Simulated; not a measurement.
Species: Ra3+. Configuration: [Hg] 6p5.

Method: non-relativistic Kohn-Sham, PBE, spin-unpolarised, spherical densities, point nucleus; relativity is left out, which matters for an element this heavy; computed with a radial shooting solver on a logarithmic mesh with Libxc functionals.

Energy parts (hartree):
total: -23096.4327
kinetic: 23091.5830
electron-nucleus: -54755.8285
Hartree: 8972.3571
exchange-correlation: -404.5443

Orbitals (lengths in bohr, moments of r in powers of bohr; <r^-3> diverges for s and p1/2; r(max) is where P^2 peaks):
orbital  occ.  eigenvalue (hartree)   r(max)  <r^-3>   <1/r>
1s          2             -3365.710  0.01141       -   87.44
2s          2             -578.2424  0.06183       -   20.69
2p          6             -558.4999  0.04788   24480   20.73
3s          2             -143.5549   0.1676       -   8.109
3p          6             -134.0038   0.1572    5479   8.070
3d         10             -116.1682   0.1228   991.2   8.016
4s          2             -35.43338   0.3681       -   3.633
4p          6             -31.10868   0.3653    1376   3.553
4d         10             -23.07457   0.3539   226.2   3.393
4f         14             -12.02905   0.3044   55.91   3.132
5s          2              -7.99867   0.7724       -   1.640
5p          6              -6.40191   0.8012   303.4   1.547
5d         10              -3.66653   0.8777   39.72   1.334
5f          0              -0.83895    1.215   3.709  0.8027
6s          2              -1.84664    1.692       -  0.6983
6p          5              -1.41116    1.862   49.52  0.6210
7s          0              -0.65954    3.696       -  0.3274

The highest occupied level is 6p at -38.400 eV. Virial ratio -V/T = 2.00021. The electron density at the nucleus is 4.911e+05 e/bohr^3.

The run behind this took 0.19 s of wall time on one thread (processor not recorded).
